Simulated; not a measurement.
Question: Coulomb parameter of the 4f shell of the europium ion Eu+ in the model configuration [Xe] 4f6 6s1 6p1, as a second difference U = [E(n + 0.5) + E(n - 0.5) - 2 E(n)] / (0.5)^2 with all orbitals relaxed. "Bare": the charge of the atom changes with n. "Screened": the 6p shell takes up the change at fixed total charge, which measures U(4f,4f) + U(6p,6p) - 2 U(4f,6p). Calculated with a radial shooting solver on a logarithmic mesh with Libxc functionals: Dirac Kohn-Sham, PBE, spin-unpolarised, spherical densities, finite nucleus; open shells are shared between the two j in proportion to 2j + 1; Fermi nuclear charge, rms radius 5.1115 fm. Estimate both.

Answer: U(bare) = 15.984 eV, U(screened by 6p) = 8.588 eV, against the Slater integral F0(4f,4f) = 28.545 eV with frozen orbitals.

Run times: 5 timed runs behind this took 0.21 to 0.23 s of wall time each (median 0.21 s), on one thread (processor not recorded).
